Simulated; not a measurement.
Results of a calculation; reference values are marked as such.
The samarium ion Sm+, 61 electrons, occupied as [Xe] 4f6 6s1. Level of theory: scalar-relativistic Kohn-Sham, LDA (Slater exchange, Perdew-Wang correlation), spin-polarised, spherical densities, finite nucleus; open shells are filled with parallel spins first (spin-orbit coupling, left out, can overturn this in heavy ions); Fermi nuclear charge, rms radius 5.0819 fm (a radial shooting solver on a logarithmic mesh with Libxc functionals).

Radial electron density D(r) = 4 pi r^2 rho(r):

r (bohr),D(r) (e/bohr),spin D(r)
0.0008085,2.530,0.000127
0.0009413,3.265,0.000164
0.001096,4.201,0.000210
0.001276,5.388,0.000269
0.001497,6.973,0.000347
0.001743,8.870,0.000440
0.002029,11.23,0.000555
0.002362,14.12,0.000694
0.00275,17.65,0.000861
0.003201,21.88,0.00106
0.003756,27.16,0.00130
0.004373,32.99,0.00156
0.005091,39.57,0.00183
0.005927,46.78,0.00211
0.0069,54.39,0.00238
0.008032,62.04,0.00259
0.009426,69.59,0.00271
0.01097,75.65,0.00269
0.01277,80.00,0.00247
0.01487,82.15,0.00204
0.01731,81.91,0.00141
0.02016,79.61,0.000631
0.02346,76.21,-0.000131
0.02754,73.21,-0.000673
0.03206,72.85,-0.000685
0.03732,76.45,-0.0000508
0.04344,84.24,0.00112
0.05058,94.61,0.00232
0.05888,104.2,0.00270
0.0691,109.0,0.00148
0.08044,105.9,-0.000537
0.09364,96.68,0.000441
0.109,86.31,0.0133
0.1269,81.16,0.0536
0.1477,84.24,0.145
0.1734,92.27,0.331
0.2018,95.25,0.639
0.235,86.58,1.13
0.2735,67.79,1.83
0.3185,48.55,2.77
0.3707,38.71,3.87
0.4351,40.04,5.01
0.5065,44.63,5.83
0.5896,44.08,6.18
0.6864,36.58,6.04
0.7991,26.31,5.49
0.9303,18.03,4.68
1.083,13.31,3.73
1.271,10.73,2.68
1.48,8.717,1.76
1.722,6.424,1.05
2.005,4.146,0.622
2.334,2.373,0.448
2.718,1.285,0.419
3.189,0.7154,0.417
3.713,0.4564,0.370
4.322,0.2939,0.275
5.032,0.1674,0.164
5.858,0.07724,0.0769
6.819,0.02741,0.0274
8.002,0.006644,0.00664
9.316,0.001221,0.00122
10.85,0.0001533,0.000153

D(r) has 4 maxima, at r = 0.0157, 0.0702, 0.195, 0.540 bohr, and minima at 0.0303, 0.129, 0.392 bohr, inside which lie 1.95, 11.14, 29.29 electrons.

Timing: the calculation behind this needed 0.38 s (wall time) on one thread of Arm Neoverse N1. The host was shared with other jobs, which can slow a run.
